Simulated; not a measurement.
Input:

Input:
```yaml
crystal:
  periodic: [false, false, false]
  atoms:
    - {symbol: Ta, position_ang: [0.03976536, -0.05345324, -0.14586399]}
    - {symbol: O, position_ang: [-1.37772216, -0.95935198, 0.30020135]}
    - {symbol: O, position_ang: [-0.46897159, 1.59327137, -0.38748859]}
    - {symbol: F, position_ang: [1.31896428, -0.12991871, 1.26070772]}
basis:
  gaussian:
    orbitals: def2-SVPD
magnetization: {spin_polarized: false}
correlation: {method: ccsd_t, electrons: outside_noble_gas}
output: {forces: true}
```

Question: What final total energy does it print?

Answer: -306.22830 Eh (CCSD(T)/def2-SVPD). The basis has 104 functions. The run takes roughly 80 core-seconds.
